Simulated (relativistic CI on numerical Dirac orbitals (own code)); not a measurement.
## Ts68+: computed level list

Method of calculation: Dirac-Coulomb-Breit CI, separate exchange-only KLI orbitals for each configuration, a model potential for QED, unscaled Slater integrals (own radial code, finite nucleus).

CI space (outside the closed core [Ar] 3d10): 4s²4p⁶4d¹⁰4f³, 4s²4p⁶4d⁹4f⁴, 4s²4p⁶4d¹⁰4f²5s, 4s²4p⁵4d¹⁰4f⁴, 4s²4p⁶4d¹⁰4f5s², 4s²4p⁶4d¹⁰4f²5p, 4s²4p⁶4d⁹4f³5s, 4s4p⁶4d¹⁰4f⁴, 4s²4p⁶4d¹⁰4f5s5p, 4s²4p⁶4d⁹4f²5s², 4s²4p⁶4d¹⁰4f²5d, 4s²4p⁶4d¹⁰4f²6s, 4s4p⁶4d¹⁰4f²5s². Levels of other configurations are missing.

The lowest level is 4s²4p⁶4d¹⁰4f³ ⁴I°9/2, with 53 % of that term; Hund's rules for 4s²4p⁶4d¹⁰4f³ give ⁴I° with J = 9/2, in agreement.

| No. | Configuration | Term | J | E (10³ cm⁻¹) | % | Landé g | jj configuration (%) |
| --- | --- | --- | --- | --- | --- | --- | --- |
| 1 | 4s²4p⁶4d¹⁰4f³ | ⁴I° | 9/2 | 0.0 | 53 | 0.822 | 4f5/2^3 (99) |
| 2 | 4s²4p⁶4d¹⁰4f³ | ²D° | 3/2 | 93.7 | 46 | 0.818 | 4f5/2^3 (99) |
| 3 | 4s²4p⁶4d¹⁰4f³ | ²F° | 5/2 | 155.4 | 41 | 0.818 | 4f5/2^3 (99) |
| 4 | 4s²4p⁶4d¹⁰4f³ | ⁴I° | 11/2 | 434.2 | 84 | 0.974 | 4f5/2^2 4f7/2 (100) |
| 5 | 4s²4p⁶4d¹⁰4f³ | ²G° | 9/2 | 479.0 | 35 | 0.980 | 4f5/2^2 4f7/2 (99) |
| 6 | 4s²4p⁶4d¹⁰4f³ | ²K° | 13/2 | 514.0 | 62 | 0.982 | 4f5/2^2 4f7/2 (99) |
| 7 | 4s²4p⁶4d¹⁰4f³ | ⁴F° | 5/2 | 517.9 | 62 | 1.000 | 4f5/2^2 4f7/2 (100) |
| 8 | 4s²4p⁶4d¹⁰4f³ | ²G° | 7/2 | 520.7 | 54 | 0.974 | 4f5/2^2 4f7/2 (100) |
| 9 | 4s²4p⁶4d¹⁰4f³ | ⁴F° | 3/2 | 522.0 | 33 | 1.218 | 4f5/2^2 4f7/2 (100) |
| 10 | 4s²4p⁶4d¹⁰4f³ | ²L° | 15/2 | 553.6 | 56 | 0.994 | 4f5/2^2 4f7/2 (99) |
| 11 | 4s²4p⁶4d¹⁰4f³ | ⁴G° | 7/2 | 567.6 | 54 | 1.062 | 4f5/2^2 4f7/2 (99) |
| 12 | 4s²4p⁶4d¹⁰4f³ | ⁴D° | 5/2 | 589.8 | 38 | 1.065 | 4f5/2^2 4f7/2 (99) |
| 13 | 4s²4p⁶4d¹⁰4f³ | ⁴D° | 1/2 | 590.6 | 67 | 0.203 | 4f5/2^2 4f7/2 (100) |
| 14 | 4s²4p⁶4d¹⁰4f³ | ⁴D° | 3/2 | 591.2 | 41 | 1.024 | 4f5/2^2 4f7/2 (99) |
| 15 | 4s²4p⁶4d¹⁰4f³ | ²I° | 11/2 | 591.5 | 45 | 1.021 | 4f5/2^2 4f7/2 (99) |
| 16 | 4s²4p⁶4d¹⁰4f³ | ²H° | 9/2 | 633.2 | 40 | 1.040 | 4f5/2^2 4f7/2 (97) |
| 17 | 4s²4p⁶4d¹⁰4f³ | ²F° | 7/2 | 781.7 | 48 | 1.157 | 4f5/2^2 4f7/2 (95) |
| 18 | 4s²4p⁶4d¹⁰4f³ | ⁴I° | 13/2 | 900.9 | 77 | 1.058 | 4f5/2 4f7/2^2 (99) |
| 19 | 4s²4p⁶4d¹⁰4f³ | ²H° | 9/2 | 951.5 | 41 | 1.062 | 4f5/2 4f7/2^2 (100) |
| 20 | 4s²4p⁶4d¹⁰4f³ | ⁴I° | 15/2 | 962.6 | 44 | 1.067 | 4f5/2 4f7/2^2 (97) |
| 21 | 4s²4p⁶4d¹⁰4f³ | ²H° | 11/2 | 964.1 | 62 | 1.096 | 4f5/2 4f7/2^2 (99) |
| 22 | 4s²4p⁶4d¹⁰4f³ | ⁴F° | 7/2 | 969.1 | 53 | 1.073 | 4f5/2 4f7/2^2 (100) |
| 23 | 4s²4p⁶4d¹⁰4f³ | ⁴S° | 3/2 | 983.2 | 43 | 1.297 | 4f5/2 4f7/2^2 (99) |
| 24 | 4s²4p⁶4d¹⁰4f³ | ⁴G° | 9/2 | 1010.5 | 55 | 1.114 | 4f5/2 4f7/2^2 (99) |
| 25 | 4s²4p⁶4d¹⁰4f³ | ²D° | 5/2 | 1010.8 | 65 | 1.159 | 4f5/2 4f7/2^2 (99) |
| 26 | 4s²4p⁶4d¹⁰4f³ | ²I° | 11/2 | 1034.5 | 40 | 1.066 | 4f5/2 4f7/2^2 (99) |
| 27 | 4s²4p⁶4d¹⁰4f³ | ²P° | 1/2 | 1034.8 | 67 | 0.434 | 4f5/2 4f7/2^2 (100) |
| 28 | 4s²4p⁶4d¹⁰4f³ | ²I° | 13/2 | 1036.7 | 83 | 1.041 | 4f5/2 4f7/2^2 (100) |
| 29 | 4s²4p⁶4d¹⁰4f³ | ²L° | 17/2 | 1045.6 | 100 | 1.046 | 4f5/2 4f7/2^2 (100) |
| 30 | 4s²4p⁶4d¹⁰4f³ | ²D° | 3/2 | 1062.1 | 45 | 0.991 | 4f5/2 4f7/2^2 (99) |
| 31 | 4s²4p⁶4d¹⁰4f³ | ²F° | 5/2 | 1077.1 | 46 | 0.956 | 4f5/2 4f7/2^2 (99) |
| 32 | 4s²4p⁶4d¹⁰4f³ | ⁴D° | 7/2 | 1091.7 | 48 | 1.227 | 4f5/2 4f7/2^2 (95) |
| 33 | 4s²4p⁶4d¹⁰4f³ | ²G° | 9/2 | 1129.1 | 67 | 1.044 | 4f5/2 4f7/2^2 (98) |
| 34 | 4s²4p⁶4d¹⁰4f³ | ²G° | 7/2 | 1166.5 | 50 | 1.021 | 4f5/2 4f7/2^2 (97) |
| 35 | 4s²4p⁶4d¹⁰4f³ | ²F° | 5/2 | 1281.6 | 74 | 0.924 | 4f5/2 4f7/2^2 (95) |
| 36 | 4s²4p⁶4d¹⁰4f³ | ⁴I° | 15/2 | 1391.3 | 48 | 1.109 | 4f7/2^3 (98) |
| 37 | 4s²4p⁶4d¹⁰4f³ | ²G° | 9/2 | 1437.5 | 49 | 1.122 | 4f7/2^3 (99) |
| 38 | 4s²4p⁶4d¹⁰4f³ | ²H° | 11/2 | 1469.1 | 50 | 1.123 | 4f7/2^3 (99) |
| 39 | 4s²4p⁶4d¹⁰4f³ | ²D° | 3/2 | 1477.6 | 42 | 1.112 | 4f7/2^3 (100) |
| 40 | 4s²4p⁶4d¹⁰4f³ | ²D° | 5/2 | 1572.0 | 45 | 1.076 | 4f7/2^3 (94) |
| 41 | 4s²4p⁶4d¹⁰4f³ | ²F° | 7/2 | 1622.7 | 60 | 1.115 | 4f7/2^3 (97) |
| 42 | 4d⁹4f⁴(3H) | ⁴H | 9/2 | 3470.1 | 21 | 0.953 | 4d5/2^5 4f5/2^4 (98) |
| 43 | 4d⁹4f⁴(3H) | ⁴H | 7/2 | 3500.4 | 21 | 0.863 | 4d5/2^5 4f5/2^4 (96) |
| 44 | 4d⁹4f⁴(3H) | ⁴I | 11/2 | 3519.4 | 19 | 0.950 | 4d5/2^5 4f5/2^4 (98) |
| 45 | 4d⁹4f⁴(3H) | ⁴G | 5/2 | 3532.5 | 24 | 0.794 | 4d5/2^5 4f5/2^4 (96) |

Energies count from the lowest computed level; ° marks odd parity. Percentages are summed over parent terms; the parents shown are those of the largest component, closed shells are left out there. Filled j subshells are mostly left out of the jj labels.

The mean weight of the leading LS term, summed over parents, in these 45 levels is 51 %, and that of the leading jj configuration (from the same eigenvectors) 98 %, so jj coupling describes them better and the LS labels are nominal.

At this charge energies of transitions that change n are usually good to better than 1 %, and those within a shell (Δn = 0) to a few per cent.

LS names give the leading component of a level, which can be under half, so a name can repeat, a term be missing and a line seem to break the LS rules.

Time and hardware: the run behind this took 3.9 s on one thread (processor not recorded).
